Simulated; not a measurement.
Species: neutral mendelevium. Configuration: [Rn] 5f13 7s2.

Method: scalar-relativistic Kohn-Sham, PBE, spin-polarised, spherical densities, point nucleus; open shells are filled with parallel spins first (spin-orbit coupling, left out, can overturn this in heavy ions); hard spherical wall at 2 bohr; computed with a radial shooting solver on a logarithmic mesh with Libxc functionals.

Energy parts (hartree):
| part | energy |
|---|---|
| total | -35630.9066 |
| kinetic | 44185.4264 |
| electron-nucleus | -92609.5840 |
| Hartree | 13360.2804 |
| exchange-correlation | -567.0295 |

Orbitals (lengths in bohr, moments of r in powers of bohr; <r^-3> diverges for s and p1/2; r(max) is where P^2 peaks; r(90%) holds 90 % of the orbital's charge):
orbital  occ.  eigenvalue (hartree)  <1/r>  r(90%)    r(max)  <r^-3>
1s up       1             -5387.634  148.2  0.0221  0.006741       -
1s down     1             -5387.634  148.2  0.0221  0.006741       -
2s up       1             -1042.769  34.91  0.0776   0.04142       -
2s down     1             -1042.768  34.91  0.0776   0.04142       -
2p up       3             -830.8749  27.27  0.0779   0.03660   71570
2p down     3             -830.8747  27.27  0.0779   0.03660   71570
3s up       1             -268.5162  12.70   0.188    0.1182       -
3s down     1             -268.5108  12.70   0.188    0.1182       -
3p up       3             -211.0183  10.60   0.202    0.1237   18020
3p down     3             -211.0125  10.60   0.202    0.1237   18020
3d up       5             -168.7614  9.711   0.190    0.1016    1816
3d down     5             -168.7568  9.711   0.190    0.1016    1816
4s up       1             -69.76058  5.559   0.392    0.2623       -
4s down     1             -69.75711  5.559   0.392    0.2623       -
4p up       3             -51.10479  4.735   0.433    0.2856    4968
4p down     3             -51.10200  4.735   0.433    0.2856    4968
4d up       5             -35.01052  4.267   0.458    0.2881   464.1
4d down     5             -35.00738  4.267   0.458    0.2881   464.1
4f up       7             -18.82546  3.925   0.460    0.2461   107.2
4f down     7             -18.82034  3.925   0.460    0.2461   107.2
5s up       1             -13.98513  2.562   0.787    0.5337       -
5s down     1             -13.96944  2.563   0.787    0.5336       -
5p up       3              -8.06943  2.150   0.910    0.6011    1262
5p down     3              -8.04939  2.151   0.910    0.6009    1263
5d up       5              -2.64991  1.781    1.09    0.6736   96.03
5d down     5              -2.62718  1.782    1.09    0.6734   96.13
5f up       7               2.24568  1.309    1.42    0.8362   12.73
5f down     6               2.26832  1.308    1.42    0.8361   12.73
6s up       1              -0.01517  1.150    1.54     1.130       -
6s down     1               0.00433  1.149    1.54     1.131       -
6p up       3               1.70817  1.059    1.62     1.286   336.9
6p down     3               1.72472  1.058    1.62     1.286   336.1
6d up       0               3.83331  1.066    1.67     1.409   41.41
6d down     0               3.84753  1.066    1.67     1.410   41.37
6f up       0               6.74507  1.216    1.70     1.517   15.07
6f down     0               6.75918  1.217    1.70     1.517   15.09
7s up       1               6.72263  1.216    1.74     1.590       -
7s down     1               6.73722  1.216    1.74     1.590       -
7p up       0               9.01062  1.242    1.75     1.634   593.2
7p down     0               9.02562  1.242    1.75     1.635   593.2

The highest occupied level is 7s down at 183.33 eV. The configuration is held as typed, so some empty levels lie below it. The pressure on the wall is 31700 GPa. The density falls to 0.001 e/bohr^3 at r = 1.98 bohr. Spin moment in Bohr magnetons: 1. Summed over all electrons, <r^2> = 43.09 bohr^2, which gives a Langevin (diamagnetic) susceptibility term of -34.1 x 10^-6 cm^3/mol.

Cost: the run behind this took 0.34 s of wall time on one thread (processor not recorded).
